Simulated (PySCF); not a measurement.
Values are calculated unless marked as measured or tabulated.
# Si3GeH10N

The system: Si3GeH10N, a small molecule (built as: Ge site whose three back bonds go to SiH3, SiH3, NHSiH3); neutral, doublet. The structure, one conformer, was relaxed in the gas phase by PBE0-D3(BJ)/def2-SVP. No frequency run checks that it is a minimum.

SMILES: [SiH3][NH][Ge]([SiH3])[SiH3]

```csv
atom,x (Å),y (Å),z (Å)
Ge1,0.024,0.911,-0.377
Si2,-1.409,-0.577,-1.590
Si3,-1.134,2.187,1.286
N4,1.300,-0.091,0.520
Si5,2.037,-1.585,0.008
H6,-0.710,-1.153,-2.779
H7,-2.563,0.248,-2.065
H8,-1.927,-1.698,-0.743
H9,-2.009,3.188,0.604
H10,-1.978,1.342,2.191
H11,-0.129,2.911,2.126
H12,1.780,0.420,1.258
H13,3.215,-1.412,-0.901
H14,0.999,-2.367,-0.729
H15,2.496,-2.349,1.208
```

EPR values by unrestricted B3LYP, IGLO-III on N Si, def2-TZVP-core on Ge, pcH-1 on H (-core: s and p functions uncontracted, three tight s functions added).

Question: Predict g and the largest hyperfine couplings. Where does the spin sit?

Answer: g = 2.0017, 2.0041, 2.0258. The spin sits on Ge1 (71 %, bonded to 1 N + 2 Si) by Mulliken populations.
| atom | isotope | isotropic (MHz) | dipolar, principal values (MHz) |
| --- | --- | --- | --- |
| Ge1 | 73Ge | -159.7 | -52.6, 26.1, 26.5 |
| Si3 | 29Si | -73.2 | -17.7, 7.4, 10.3 |
| Si2 | 29Si | -56.3 | -15.4, 6.4, 9.0 |
| H10 | 1H | 63.9 | -2.5, -0.1, 2.6 |
| H8 | 1H | 55.6 | -2.3, -0.2, 2.5 |
| N4 | 14N | 7.1 | -7.9, -7.7, 15.7 |

Question: How do the isotropic couplings move with BHandHLYP?

Answer: Ge1 -159.7 to -177.1 MHz, Si3 -73.2 to -71.3 MHz, Si2 -56.3 to -55.7 MHz, H10 63.9 to 63.3 MHz.

Hyperfine couplings lack scalar relativity, which matters from Cu on.

The 2 runs behind this took 4.4 min in all, one thread each of AMD EPYC 9R45 96-Core on a shared host, launched as `OMP_NUM_THREADS=1 python cluster_run.py task.json out`.
